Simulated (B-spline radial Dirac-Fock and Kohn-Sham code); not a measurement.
# Scattering functions of Po⁸¹⁺

System: Po⁸¹⁺ in the configuration [He] 2s1.

The run's input, task.json:

```json
{"items": [{
  "Z": 84,
  "q": 81,
  "cfg": [[1, 0, 2], [2, 0, 1]],
  "A": 209,
  "rrms": 5.5628,
  "do": ["scatter"],
  "s": [0.0, 0.08, 0.1, 0.12, 0.14, 0.16, 0.19, 0.22, 0.26, 0.31, 0.37, 0.43, 0.51, 0.6, 0.71, 0.83, 0.98, 1.16, 1.37, 1.61, 1.9, 2.24, 2.64],
  "pz": [0, 0.1, 0.14, 0.2, 0.29, 0.41, 0.58, 0.83, 1.2, 1.7, 2.4, 3.4, 4.8, 6.9, 9.8, 14.0, 20.0, 28.0, 40.0, 57.0, 81.0],
  "hv_scatter": [1000, 2000, 17479.3, 30000, 50000, 200000, 500000, 1000000]
}]}
```

Launch: `python xray_run.py task.json out`

Calculated with a radial atomic solver, using Dirac-Fock orbitals of the configuration average with a finite nucleus. f₀ is the Fourier transform of the spherical electron density, S the Waller-Hartree incoherent function, and s = sin θ/λ.

| s (Å⁻¹) | f₀ | S |
| --- | --- | --- |
| 0 | 3.000 | 0.000 |
| 0.08 | 3.000 | 0.000 |
| 0.1 | 3.000 | 0.001 |
| 0.12 | 2.999 | 0.001 |
| 0.14 | 2.999 | 0.002 |
| 0.16 | 2.999 | 0.002 |
| 0.19 | 2.999 | 0.003 |
| 0.22 | 2.998 | 0.004 |
| 0.26 | 2.997 | 0.005 |
| 0.31 | 2.996 | 0.007 |
| 0.37 | 2.995 | 0.011 |
| 0.43 | 2.993 | 0.014 |
| 0.51 | 2.990 | 0.020 |
| 0.6 | 2.986 | 0.028 |
| 0.71 | 2.981 | 0.038 |
| 0.83 | 2.974 | 0.052 |
| 0.98 | 2.963 | 0.072 |
| 1.16 | 2.949 | 0.100 |
| 1.37 | 2.929 | 0.137 |
| 1.61 | 2.904 | 0.186 |
| 1.9 | 2.868 | 0.251 |
| 2.24 | 2.820 | 0.335 |
| 2.64 | 2.757 | 0.441 |

f₀ starts at the number of electrons, 3. The sum of ⟨r²⟩ over the electrons is 0.005253 bohr².
